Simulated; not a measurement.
Polarisabilities and homonuclear dispersion coefficients (atomic units). Level of theory: scalar-relativistic Kohn-Sham, LB94 model potential, spin-polarised, spherical densities, finite nucleus; open shells are filled with parallel spins first (spin-orbit coupling, left out, can overturn this in heavy ions); Fermi nuclear charge, rms radius of each element as measured or else 0.836 A^(1/3) + 0.57 fm (a radial shooting solver on a logarithmic mesh with Libxc functionals). Response by self-consistent Sternheimer equations with the Hartree and adiabatic LDA kernel, the relativistic mass of each level held fixed and spin-orbit coupling left out. For heavy and open-shell atoms this level of theory can miss by tens of per cent. "Uncoupled" leaves out the induced potential. Quadrupole and octupole values are given only where no p, d or f shell is open.

| species | configuration | alpha1 (bohr^3) | alpha1, uncoupled | alpha2 (bohr^5) | alpha3 (bohr^7) | C6 | C8 | recommended alpha1 |
|---|---|---|---|---|---|---|---|---|
| Zn2+ | [Ar] 3d10 | 2.564 | 3.277 | 7.727 | 25.58 | 6.856 | 76.68 | - |
| Al | [Ne] 3s2 3p1 | 57.23 | 84.16 | - | - | 480.0 | - | 57.8 +/- 1 |
| Se | [Ar] 3d10 4s2 4p4 | 24.82 | 37.06 | - | - | 201.0 | - | 28.9 +/- 1 |
| Br+ | [Ar] 3d10 4s2 4p4 | 12.18 | 18.77 | - | - | 74.70 | - | - |
| Tb+ | [Xe] 4f9 6s1 | 53.71 | 79.65 | - | - | 416.9 | - | - |
| Bh | [Rn] 5f14 6d5 7s2 | 44.03 | 91.23 | - | - | 540.3 | - | 38 +/- 4 |
| F | [He] 2s2 2p5 | 3.543 | 4.174 | - | - | 9.256 | - | 3.74 +/- 0.08 |
| F+ | [He] 2s2 2p4 | 1.792 | 2.227 | - | - | 3.289 | - | - |

Recommended values: Schwerdtfeger and Nagle, table of static dipole polarisabilities (2023 update), measured or computed.

Run times: 8 timed runs behind this took 0.68 to 5.2 s of wall time each (median 1.4 s), on one thread (processor not recorded).
